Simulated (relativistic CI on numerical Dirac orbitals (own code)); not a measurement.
**Cubic crystal-field splitting of Md2+ by operator equivalents**

Problem. Md2+ (5f13) sits in a cubic field with the Wybourne parameters B⁴₀ = -4010 and B⁶₀ = -880 cm⁻¹. Find the levels of its ground J multiplet, neglecting the mixing with the other J.

Working.
1. One f hole has the ground level ²F7/2 with g_J = 8/7 and the Stevens factors β = −2/1155 and γ = 4/27027.
2. Stevens form: B₄ = β B⁴₀/8 = 0.8680 and B₆ = γ B⁶₀/16 = -0.00814 cm⁻¹, in H = B₄(O₄⁰ + 5O₄⁴) + B₆(O₆⁰ − 21O₆⁴).
3. For J = 7/2 the eigenvalues are E(Γ6) = 840B₄ − 25200B₆ = 934.2, E(Γ7) = −1080B₄ − 15120B₆ = -814.3 and E(Γ8) = 120B₄ + 20160B₆ = -59.9 cm⁻¹.
4. Order and energies above the lowest: Γ7 0.0, Γ8 754.4, Γ6 1748.5 cm⁻¹. A Γ7 ground doublet has the isotropic |g| = 3.429.

Check. Diagonalising spin-orbit coupling (free-ion gap 15783 cm⁻¹, from a Dirac-Coulomb-Breit calculation) and field together in all 14 states gives Γ7 0.0, Γ8 722.5, Γ6 1750.5 cm⁻¹, with |g| = 3.444. The other multiplet starts at 15838 cm⁻¹; the differences from the hand values come from J mixing and grow with the ratio of the field to that gap.
